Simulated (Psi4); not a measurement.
C₃H₇, charge +1, singlet, geometry from GFN2-xTB (a state made from the parent by changing its charge); Psi4 with BLYP/pcseg-1.

Input for Psi4:
```
memory 2 GB

molecule {
1 1
  C     1.24701992    0.22197963    0.19072894
  C     0.03215475   -0.27921982   -0.35640899
  C    -1.27506950    0.02159251    0.12017772
  H     1.91425546   -0.61745011    0.44033137
  H     1.12260656    0.88662236    1.04259355
  H     1.83835994    0.70493350   -0.60250462
  H     0.10928443   -0.94898519   -1.21132822
  H    -1.81431902   -0.91369587    0.33603075
  H    -1.89021454    0.40868774   -0.70680523
  H    -1.30460378    0.69377365    0.97469641
}

set basis pcseg-1

energy('blyp')
print_variables()
```

What the program printed (banner, timings and long lists left out):

```
   => Loading Basis Set <=

    Name: PCSEG-1
    Role: ORBITAL
    Keyword: BASIS

         ---------------------------------------------------------
                                   SCF
               by Justin Turney, Rob Parrish, Andy Simmonett
                          and Daniel G. A. Smith
                              RKS Reference
         ---------------------------------------------------------

  ==> Geometry <==

    Molecular point group: c1
    Full point group: C1

    Geometry (in Angstrom), charge = 1, multiplicity = 1:

       Center              X                  Y                   Z               Mass
    ------------   -----------------  -----------------  -----------------  -----------------
         C            1.246452309279     0.226908523797     0.197020404888    12.000000000000
         C            0.031587139279    -0.274290926203    -0.350117525112    12.000000000000
         C           -1.275637110721     0.026521403797     0.126469184888    12.000000000000
         H            1.913687849279    -0.612521216203     0.446622834888     1.007825032230
         H            1.122038949279     0.891551253797     1.048885014888     1.007825032230
         H            1.837792329279     0.709862393797    -0.596213155112     1.007825032230
         H            0.108716819279    -0.944056296203    -1.205036755112     1.007825032230
         H           -1.814886630721    -0.908766976203     0.342322214888     1.007825032230
         H           -1.890782150721     0.413616633797    -0.700513765112     1.007825032230
         H           -1.305171390721     0.698702543797     0.980987874888     1.007825032230

  Running in c1 symmetry.

  Rotational constants: A =      1.39148  B =      0.28865  C =      0.26020 [cm^-1]
  Rotational constants: A =  41715.60768  B =   8653.62224  C =   7800.58498 [MHz]
  Nuclear repulsion =   77.245898784281479

  Charge       = 1
  Multiplicity = 1
  Electrons    = 24
  Nalpha       = 12
  Nbeta        = 12

  ==> Algorithm <==

  SCF Algorithm Type is DF.
  DIIS enabled.
  MOM disabled.
  Fractional occupation disabled.
  Guess Type is SAD.
  Energy threshold   = 1.00e-06
  Density threshold  = 1.00e-06
  Integral threshold = 1.00e-12

  ==> Primary Basis <==

  Basis Set: PCSEG-1
    Blend: PCSEG-1
    Number of shells: 39
    Number of basis functions: 77
    Number of Cartesian functions: 80
    Spherical Harmonics?: true
    Max angular momentum: 2

  ==> DFT Potential <==

   => LibXC <=

    Version 7.1.2
    S. Lehtola, C. Steigemann, M. J. T. Oliveira, and M. A. L. Marques,  SoftwareX 7, 1–5 (2018) (10.1016/j.softx.2017.11.002)

   => Composite Functional: BLYP <=

    BLYP GGA Exchange-Correlation Functional

    P.J. Stephens et. al., J. Phys. Chem., 98, 11623-11627, 1994
    B. Miehlich et. al., Chem. Phys. Lett., 157(3), 200-206 1989

    Deriv               =              1
    GGA                 =           TRUE
    Meta                =          FALSE

    Exchange Hybrid     =          FALSE
    MP2 Hybrid          =          FALSE

   => Exchange Functionals <=

    1.0000     XC_GGA_X_B88

   => Correlation Functionals <=

    1.0000     XC_GGA_C_LYP

   => LibXC Density Thresholds  <==

    XC_GGA_C_LYP:  1.00E-14
    XC_GGA_X_B88:  1.00E-15

   => Molecular Quadrature <=

    Radial Scheme          =       TREUTLER
    Pruning Scheme         =           NONE
    Nuclear Scheme         =       TREUTLER

    Blocking Scheme        =         OCTREE
    BS radius alpha        =              1
    Pruning alpha          =              1
    Radial Points          =             75
    Spherical Points       =            302
    Total Points           =         215211
    Total Blocks           =           1641
    Max Points             =            256
    Max Functions          =             77
    Weights Tolerance      =       1.00E-15

   => Loading Basis Set <=

    Name: (PCSEG-1 AUX)
    Role: JKFIT
    Keyword: DF_BASIS_SCF

  ==> Integral Setup <==

  SCF_SUBTYPE=INCORE selected. In-core MEM_DF algorithm will be used.
  Using in-core AOs.

  ==> MemDFJK: Density-Fitted J/K Matrices <==

    J tasked:                   Yes
    K tasked:                    No
    wK tasked:                   No
    Algorithm:                 Core
    Schwarz Cutoff:           1E-12
    Mask sparsity (%):       0.6409
    Fitting Condition:        1E-10

   => Auxiliary Basis Set <=

  Basis Set: (PCSEG-1 AUX)
    Blend: DEF2-UNIVERSAL-JKFIT
    Number of shells: 117
    Number of basis functions: 351
    Number of Cartesian functions: 407
    Spherical Harmonics?: true
    Max angular momentum: 4

  Minimum eigenvalue in the overlap matrix is 4.5155569008E-03.
  Reciprocal condition number of the overlap matrix is 7.5697806610E-04.
    Using symmetric orthogonalization.

  ==> Pre-Iterations <==

  SCF Guess: Superposition of Atomic Densities via on-the-fly atomic UHF (no occupation information).

   -------------------------
    Irrep   Nso     Nmo
   -------------------------
     A         77      77
   -------------------------
    Total      77      77
   -------------------------

  ==> Iterations <==

                           Total Energy        Delta E     RMS |[F,P]|

   @DF-RKS iter SAD:  -117.86188867752520   -1.17862e+02   0.00000e+00
   @DF-RKS iter   1:  -117.69272507517380    1.69164e-01   1.15247e-02 ADIIS/DIIS
   @DF-RKS iter   2:  -117.38801991400328    3.04705e-01   1.42984e-02 ADIIS/DIIS
   @DF-RKS iter   3:  -118.10836601684420   -7.20346e-01   7.08284e-04 ADIIS/DIIS
   @DF-RKS iter   4:  -118.10851947994257   -1.53463e-04   6.80293e-04 ADIIS/DIIS
   @DF-RKS iter   5:  -118.10998067692461   -1.46120e-03   1.33968e-04 ADIIS/DIIS
   @DF-RKS iter   6:  -118.11003940511895   -5.87282e-05   1.71275e-05 DIIS
   @DF-RKS iter   7:  -118.11004042856958   -1.02345e-06   2.78069e-06 DIIS
   @DF-RKS iter   8:  -118.11004045841671   -2.98471e-08   2.01260e-07 DIIS
  Energy and wave function converged.

  ==> Post-Iterations <==

   Electrons on quadrature grid:
      Ntotal   =   23.9999684468 ; deviation = -3.155e-05

    Orbital Energies [Eh]
    ---------------------

    Doubly Occupied:

[...]
    Virtual:

[...]
    Final Occupation by Irrep:
              A
    DOCC [    12 ]
    NA   [    12 ]
    NB   [    12 ]

  @DF-RKS Final Energy:  -118.11004045841671

   => Energetics <=

    Nuclear Repulsion Energy =             77.2458987842814793
    One-Electron Energy =                -303.7766841999301164
    Two-Electron Energy =                 126.9213318909090447
    DFT Exchange-Correlation Energy =     -18.5005869336771056
    Empirical Dispersion Energy =           0.0000000000000000
    VV10 Nonlocal Energy =                  0.0000000000000000
    Total Energy =                       -118.1100404584167052

Computation Completed

Properties will be evaluated at   0.000000,   0.000000,   0.000000 [a0]

Properties computed using the SCF density matrix

 Multipole Moments:

 ------------------------------------------------------------------------------------
     Multipole            Electronic (a.u.)      Nuclear  (a.u.)        Total (a.u.)
 ------------------------------------------------------------------------------------

 L = 1.  Multiply by 2.5417464519 to convert [e a0] to [Debye]
 Dipole X            :          0.0514892           -0.0268156            0.0246736
 Dipole Y            :         -0.4471127            0.2328565           -0.2142562
 Dipole Z            :         -0.5707152            0.2972287           -0.2734865
 Magnitude           :                                                    0.3482949

 ------------------------------------------------------------------------------------

  Variable Map:
  ----------------------------------------------------------------------------
[...]
  Array Variable Map:
  ----------------------------------------------------------------------------
[...]
[...]
```
